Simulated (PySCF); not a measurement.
A single-point calculation

[La(NH3)3]3+ (singlet). PySCF 2.14.0, RKS B3LYP, La def2-SVP with ECP46, N def2-SVP, H def2-SVP; non-relativistic Hamiltonian with scalar-relativistic core potentials where named; density fitting; no spin-orbit coupling. The geometry is an unrelaxed template.

```python
mol = gto.M(atom='''
La     0.00000     0.00000     0.00000
N      2.62000     0.00000     0.00000
H      3.01800    -0.46960     0.81330
H      3.01800    -0.46960    -0.81330
H      3.01800     0.93920    -0.00000
N     -1.31000     2.26900     0.00000
H     -1.10230     2.84840     0.81330
H     -1.10230     2.84840    -0.81330
H     -2.32230     2.14400    -0.00000
N     -1.31000    -2.26900     0.00000
H     -1.91560    -2.37880     0.81330
H     -1.91560    -2.37880    -0.81330
H     -0.69560    -3.08320    -0.00000''',
    basis={'La': 'def2-SVP', 'N': 'def2-SVP', 'H': 'def2-SVP'},
    ecp={'La': 'def2-SVP'},
    charge=3, spin=0)
mf = dft.RKS(mol, xc='B3LYP')
mf.grids.atom_grid = (50, 194)  # f atoms: unpruned, at least (60, 302)
mf = mf.density_fit()  # fitting sets: La def2-universal-JKFIT, N def2-universal-JKFIT, H def2-universal-JKFIT
mf.conv_tol = 1e-08; mf.max_cycle = 55
mf.kernel(dm0)  # dm0: free metal ions and neutral atoms
```

Run from Python with OMP_NUM_THREADS=2; the lines above give its settings. Where DIIS fails, smearing, a level shift and second-order steps follow.
It took 4.9 s on 2 threads of Arm Neoverse V1, with other jobs on the host, peak memory 0.78 GiB.

Q: Where do the frontier levels lie, over both spins?

A: HOMO -23.01 eV, LUMO -16.45 eV. 

Q: What are the Mulliken charges and spins?

A: 
```csv
atom,charge (e),spin (e)
La1,1.877,0.000
N2,-0.308,0.000
H3,0.227,0.000
H4,0.227,0.000
H5,0.228,0.000
N6,-0.308,0.000
H7,0.227,0.000
H8,0.227,0.000
H9,0.228,0.000
N10,-0.308,0.000
H11,0.227,0.000
H12,0.227,0.000
H13,0.228,0.000
```
